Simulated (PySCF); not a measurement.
Ionisation energy of No⁸⁸⁺ by level of theory

No⁸⁸⁺ [Ne] 3s2 3p2 (3P) → No⁸⁹⁺ [Ne] 3s2 3p1 (2P), as a difference of total energies. All numbers are calculated (PySCF 2.14, the non-relativistic Hamiltonian (point nucleus), in an even-tempered Gaussian basis (16 s from 35 bohr⁻², ratio 2.5; 10 p from 45 bohr⁻², ratio 2.5; 4 d from 170 bohr⁻², ratio 2.7; 4 f from 250 bohr⁻², ratio 2.7)). Correlated levels: outer shells: 1s2 frozen; virtual orbitals above 40 to 60 times the deepest correlated orbital energy dropped. The calculations carry no spin-orbit coupling.

```tsv
method	ionisation energy (eV)
UHF	12723.4
LDA	12724.8
PBE	12726.6
PBE0	12726.1
r2SCAN	12726.3
BP86	12727.7
r2SCANh	12726.2
MP2 (outer shells)	12722.8
SCS-MP2 (outer shells)	12722.4
```

Spin-orbit coupling is strong in these open shells (close to jj coupling). The scalar numbers leave it out and a first-order estimate fails, so it can dominate the gap to the real levels.

The gap to the reference is mostly relativistic.

For comparison: 15000 ± 300 eV (theoretical estimate listed by NIST; NIST Atomic Spectra Database, ionization energies).
